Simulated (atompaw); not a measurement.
# PBE PAW (atompaw) dataset for technetium, scalar-relativistic all-electron reference.

- Element: Tc (Z = 43)
- Generator: atompaw 4.2.0.5
- Type: PAW
- Functional: PBE
- Relativity: scalar-relativistic
- Frozen core: [Kr]
- Valence charge: 7
- Reference configuration: 4d5 5s1 5p1
- Partial waves: 5s (bound): rc 3.00 bohr; 5s channel at 3.65 Ry: rc 3.00 bohr; 5p (bound): rc 3.00 bohr; 5p channel at 0.7 Ry: rc 3.00 bohr; 4d (bound): rc 2.20 bohr; 4d channel at -0.05 Ry: rc 3.00 bohr
- Local potential: troulliermartins scheme with l = 3 at 0 Ry, radius 2.55 bohr
- Core correction: smooth core density matched at 2.00 bohr
- Augmentation charge: sinc compensation charge, radius 2.20 bohr; PAW radius 3.00 bohr; waves and projectors: custom polynom gramschmidtortho

All-electron outer shells of the reference configuration (PBE, scalar-relativistic, ld1.x):

| shell | level (eV) | outermost node (bohr) | outermost maximum (bohr) |
| --- | --- | --- | --- |
| 4s | -74.85 | 0.50 | 0.95 |
| 4p | -46.82 | 0.51 | 1.03 |
| 4d | -8.04 | 0.50 | 1.27 |
| 5s | -5.96 | 1.28 | 2.69 |
| 5p | -2.10 | 1.45 | 3.58 |

Problem. Does the generator finish with these settings?

Solution. No. atompaw 4.2.0.5 stopped with "atompaw: The overlap operator has at least one negative eigenvalue!": the overlap operator built from these waves and projectors is not positive definite.

The atompaw run behind this lasted 6.3 s of wall time on one thread (processor not recorded).
